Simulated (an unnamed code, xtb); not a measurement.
One start relaxed at several levels (xtb for GFN2-xTB, else the unnamed code in def2-TZVP; the unnamed code runs unrestricted): [Si(Me)2]+, ligands placed rigidly round Si1: bent 150.

```xyz
9

Si    -0.1616    -0.3398    -0.3581
C     -0.1056     1.3583    -1.2722
H     -0.9351     1.9873    -0.9513
H     -0.1492     1.2831    -2.3600
H      0.8074     1.8941    -1.0150
C      0.0907    -1.3821     1.2422
H      0.7614    -2.2213     1.0520
H     -0.8458    -1.7913     1.6235
H      0.5376    -0.7886     2.0388
```
Charge +1, spin multiplicity 2.

Bonds are judged by distance (1.2 times the sum of covalent radii, 1.32 for bridging hydrogen, 1.5 where pieces are held stiffly; atoms across a flat four-ring of two O, N, S or halogen bridges, and doubly bridged s-block atoms, are not joined).

The multiplicity alone is fixed; the levels may sit in different spatial states.

```csv
level,first stationary point,lowering from it (kcal/mol),final structure,point group,C–Si bonds (Å),C–H bonds (Å),lowest mode (cm⁻¹),"rough cost (core-s, shared machine)"
GFN2-xTB,minimum,0.0,"same bonds, bent, 131°",C2,1.888,1.092 to 1.093,38,-
PBE,minimum,0.0,"same bonds, bent, 121°",C2,1.845,1.098 to 1.108,56,200
PBE0,minimum,0.0,"same bonds, bent, 121°",C2,(withheld),(withheld),57,300
```

Problem. Estimate the withheld PBE0 entries.

Solution. 
- PBE0, C–Si bonds (Å): 1.833
- PBE0, C–H bonds (Å): 1.090 to 1.101

GFN2-xTB: This xTB method has no spin polarisation; the multiplicity only sets the occupations.
PBE, PBE0: At the end point <S²> = 0.75.
